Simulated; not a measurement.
A further run on cis-[VBr2(ox)2]2- (VC₄Br₂O₈²⁻).

```yaml
crystal:
  periodic: [false, false, false]
  atoms:
    - {symbol: Br, position_ang: [0.641538, -0.176862, 3.208482]}
    - {symbol: Br, position_ang: [3.206970, 0.185367, 0.646467]}
    - {symbol: C, position_ang: [-1.857214, 1.232073, 0.517088]}
    - {symbol: C, position_ang: [-0.784231, 2.381932, 0.468032]}
    - {symbol: C, position_ang: [0.474757, -2.382597, -0.778085]}
    - {symbol: C, position_ang: [0.522995, -1.235052, -1.853544]}
    - {symbol: O, position_ang: [-1.278703, 0.075547, 0.659373]}
    - {symbol: O, position_ang: [-3.059681, 1.470575, 0.433504]}
    - {symbol: O, position_ang: [-1.059144, 3.566953, 0.356717]}
    - {symbol: O, position_ang: [0.431110, 1.873479, 0.580807]}
    - {symbol: O, position_ang: [0.584299, -1.871165, 0.436304]}
    - {symbol: O, position_ang: [0.366553, -3.568481, -1.050504]}
    - {symbol: O, position_ang: [0.442154, -1.476444, -3.055620]}
    - {symbol: O, position_ang: [0.661506, -0.076901, -1.277370]}
    - {symbol: V, position_ang: [0.707102, 0.001596, 0.708350]}
basis:
  gaussian: {orbitals: def2-mTZVPP}
total_charge: -2
magnetization: {spin_polarized: true, initial_magnetization: 1}
hamiltonian: {xc: {name: r2SCANh}, dispersion: d4}
scf: {omitted_lower_state_checks: [starts]}
output: {forces: true}
```

```sh
$ dft run in.yaml --threads 2 --pin off --events-out ev --progress --plain --max-ram 22528MiB --backend cuda --devices 0, --max-vram 18GiB
```

Shortened log:

```
Functional definition: r2SCANh
3413 factors; integrals over basis functions are off by at most 9.5e-4 eV
mean field evaluation 1: about -186272.2398 eV, gradient 9.2e1 eV
mean field evaluation 2: about -185156.7108 eV, gradient 5.4e2 eV
mean field evaluation 4: about -185864.8950 eV, gradient 3.8e2 eV
mean field evaluation 8: about -186308.9931 eV, gradient 3.4e0 eV
mean field evaluation 16: about -186309.3621 eV, gradient 3.4e-2 eV
mean field -186309.36218344 eV, -6846.7427752200 hartree, gradient 8.8e-6 eV, S^2 0.775291; 0 other end points of the search recorded, 0 dependent functions left out
reference -186309.36219824 eV, -6846.7427757638 hartree; 92, 91 occupied and 281, 282 virtual orbitals, 3413 factors
Total energy: -186309.58489453 eV, -6846.7509597018 hartree
Atom 0 at     0.641538    -0.176862     3.208482 Å, force     0.021630    -0.006582    -0.023453 eV/Å
Atom 1 at     3.206970     0.185367     0.646467 Å, force    -0.023635     0.006747     0.021568 eV/Å
Atom 2 at    -1.857214     1.232073     0.517088 Å, force    -0.478327    -0.096152    -0.012511 eV/Å
Atom 3 at    -0.784231     2.381932     0.468032 Å, force    -0.071593     0.537884    -0.019531 eV/Å
Atom 4 at     0.474757    -2.382597    -0.778085 Å, force    -0.018758    -0.538293    -0.070018 eV/Å
Atom 5 at     0.522995    -1.235052    -1.853544 Å, force    -0.011362     0.095365    -0.478472 eV/Å
Atom 6 at    -1.278703     0.075547     0.659373 Å, force    -0.359034     0.650420    -0.016827 eV/Å
Atom 7 at    -3.059681     1.470575     0.433504 Å, force     1.135317    -0.295346     0.077918 eV/Å
Atom 8 at    -1.059144     3.566953     0.356717 Å, force     0.357750    -1.169150     0.108775 eV/Å
Atom 9 at     0.431110     1.873479     0.580807 Å, force    -0.419201     0.166320    -0.025387 eV/Å
Atom 10 at     0.584299    -1.871165     0.436304 Å, force    -0.024319    -0.167497    -0.418843 eV/Å
Atom 11 at     0.366553    -3.568481    -1.050504 Å, force     0.105739     1.170091     0.355169 eV/Å
Atom 12 at     0.442154    -1.476444    -3.055620 Å, force     0.074945     0.298068     1.134614 eV/Å
Atom 13 at     0.661506    -0.076901    -1.277370 Å, force    -0.014615    -0.651145    -0.357840 eV/Å
Atom 14 at     0.707102     0.001596     0.708350 Å, force    -0.274536    -0.000729    -0.275164 eV/Å
Dipole moment:     0.821599     0.001823     0.823074 e Å
Checks for a lower state left out: starts
```

Run time 19 s (2 threads of AMD EPYC 7R13 on a shared host and a share (18 GiB) of an NVIDIA H100 80GB HBM3), peak host memory 1.6 GiB.

A multiply charged anion in the gas phase is held together partly by the finite basis. The highest occupied level of an anion often lies above zero with these methods, and sets without diffuse functions describe the outer electron poorly.

The dipole of an ion depends on the origin.
